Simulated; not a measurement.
`O[CH2][Zn][I]` + HI → `[I][Zn][I]` + CH₃OH at 600 K and 1 bar (ligand exchange at a Zn–C bond).

Gas-phase electronic energies from the program, PBE0-D4/def2-TZVP geometries. CBS: MP2 limit from def2 TZ/QZ plus the TZ coupled-cluster correction, frozen cores. This one scheme is used for every species. def2 core potentials past Kr. For I outer-core shells are correlated without core-valence functions, which leaves a few kJ/mol of doubt a bond. Scalar relativity is left out up to krypton. One conformer a species, not always the lowest.

```csv
species,CCSD(T)/CBS energy (Eh),H − E (kJ/mol),S (J/(mol·K))
`O[CH2][Zn][I]`,-2190.88580,158.6,419.6
HI,-298.03592,31.6,227.0
`[I][Zn][I]`,-2373.38010,37.8,359.3
CH₃OH,-115.61712,163.6,277.3
```

H − E and S are ideal-gas, rigid-rotor, harmonic terms from PBE0-D4/def2-TZVP, for one conformer and one mirror image of each species. 1 Eh = 2625.50 kJ/mol, R = 8.31446 J/(mol·K).

Problem. By hand: ΔE, ΔH, ΔS and ΔG.

Solution. ΔE = (-2373.38010) + (-115.61712) − (-2190.88580) − (-298.03592) = -0.07550 Eh = -198.2 kJ/mol. Δ(H − E) = 37.8 + 163.6 − 158.6 − 31.6 = 11.2, so ΔH = -187.0 kJ/mol. ΔS = 359.3 + 277.3 − 419.6 − 227.0 = -10.0 J/(mol·K). ΔG = -187.0 − 600 × (-10.0)/1000 = -181.0 kJ/mol.

Problem. By hand: the equilibrium constant, and the temperature at which ΔG would vanish if ΔH and ΔS stayed fixed.

Solution. log₁₀ K = −ΔG/(RT ln 10) = 15.8. ΔG = 0 at ΔH/ΔS = 18700 K, far beyond where these terms or the molecules hold.

The number of gas molecules stays the same, so ΔS is small and ΔH decides. A doubt of 5 kJ/mol in ΔE shifts log₁₀ K by 0.4 here. Other conformers and mirror images would add mixing entropy, several J/(mol·K) or more a flexible species. Modes under 60 cm⁻¹, often nearly free rotors, make the harmonic entropy too high. These are equilibria of isolated gas molecules and say nothing of rates. Largest T1 diagnostic: 0.012 (customary marks: 0.02 for closed shells, 0.045 for open ones).

Wall-clock times of runs on species here (2 to 7 atoms): PBE0-D4/def2-TZVP relaxation (4 runs), 2 to 30 s each; PBE0-D4/def2-TZVP vibrational analysis (4 runs), 3.6 to 79 s each. They ran on 2 to 4 threads of AMD EPYC 7R13 or Intel Xeon at 2.8 GHz (where recorded). Some hosts were shared with other jobs. The program was a development build.
